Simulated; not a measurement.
The numbers below are computed, except where a source is named.
Q: These are the eigenvalues of the occupied orbitals of an atom or ion with whole-number occupations (eV). Level of theory: scalar-relativistic Kohn-Sham, LB94 model potential, spin-polarised, spherical densities, finite nucleus; Fermi nuclear charge, rms radius of each element as measured or else 0.836 A^(1/3) + 0.57 fm (a radial shooting solver on a logarithmic mesh with Libxc functionals).

1s down: -150642.1
1s up: -150642.1
2s down: -29584.10
2s up: -29584.06
2p down: -23606.07
2p up: -23606.04
3s up: -7908.531
3s down: -7908.267
3p up: -6287.832
3p down: -6287.472
3d up: -5099.784
3d down: -5099.546
4s up: -2320.051
4s down: -2319.340
4p up: -1794.137
4p down: -1793.705
4d up: -1341.783
4d down: -1341.409
4f up: -891.0566
4f down: -890.4858
5s up: -730.8865
5s down: -730.5657
5p up: -556.8668
5p down: -555.8819
5d up: -395.8535
5d down: -394.2298
6s up: -282.6569
6s down: -279.8557
5f up: -241.9238
6p up: -227.3100
6p down: -224.9636

Which element is it, and in what charge state? The configuration may be excited. Open shells, if any, are filled with parallel spins first.

A: Z = 102, nobelium, charge +12: No12+ in [Rn] 5f4. The list shows which subshells hold electrons but not how many an open one holds; the 1s level, -5536 hartree, gives Z - s = 105.2 by -(Z - s)^2/2, which with screening and relativity narrows Z to a few neighbours, and the depths of the outer levels then fix element, charge and occupations together.

The run behind this took 0.32 s of wall time on one thread (processor not recorded).
